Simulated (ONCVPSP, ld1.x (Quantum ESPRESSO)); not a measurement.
Pseudopotentials across the periodic table

Generated with ld1.x 7.5 (TM, RRKJ, ultrasoft, PAW), atompaw 4.2 or ONCVPSP 4.0.1. The cutoff is in Ry: for ld1.x and atompaw files where the sum of valence levels is converged to 10 mRy in a Bessel basis, for ONCV files where the hardest occupied wave has 1 mHa per electron of residual kinetic energy. The error is the largest all-electron minus pseudo excitation energy over each file’s own four to seven test configurations (ionisations up to +4, promotions, holes and added fractions of an electron), all of which were solved. The labels leave out finer settings (local radius, basis sizes, second energies), which also bear on the numbers. Spin-polarised tests are not counted. The rows are a selection from randomly drawn settings: files with unsolved tests, undetermined cutoffs or missed reference levels are left out.

A true bound ghost makes a file unfit for plane-wave use even where its test errors are small: the radial tests pick states by their node count and pass the ghost by.

```tsv
element	potential	cutoff (Ry)	largest error (meV)	bound ghosts
N	ONCV, PBE, scalar-relativistic, rc 0.95/1.90/1.65 (spd), local smoothed, core correction no, reference 2s1.5 2p3.5, qcut 8.3/7/5, projectors 2/3/1	56	+487	none
Mg	ONCV, PBE, scalar-relativistic, rc 1.10/1.30/1.35 (spd), local smoothed, core correction no, reference 2s2 2p6 3s2, qcut 9.4/11.6/7.7, projectors 2/2/2	99	+422	none
Mn	ONCV, PBEsol, scalar-relativistic, rc 1.18/0.78/1.52 (spd), local smoothed, core correction yes, reference 3s2 3p6 3d5 4s2, qcut 7.4/8.5/9.9, projectors 2/2/2	196	+19	none
Th	ONCV, PBE, scalar-relativistic, rc 1.50/2.45/3.95/4.30 (spdf), local smoothed, core correction yes, reference 6s2 6p6 6d1, qcut 3.6/5.9/4.5/2.5, projectors 2/2/3/2	79	-30	s, f
```

Q: Fill in the row for As: TM semilocal, LDA (PZ), scalar-relativistic, rc 1.30/2.15/1.80 (spd), local p, core correction yes, reference 4s2 4p3.

A: cutoff 45 Ry, largest error -88 meV, bound ghosts: none.

Q: Fill in the row for Sr: ONCV, PBE, scalar-relativistic, rc 2.15/1.95/1.80 (spd), local smoothed, core correction yes, reference 4s2 4p6 5s2, qcut 5.2/6.7/5.2, projectors 2/1/1.

A: cutoff 25 Ry, largest error +27 meV, bound ghosts: none.

Timing: 6 timed runs behind this took 3 to 11 s of wall time each (median 3.9 s), on one thread (processor not recorded).
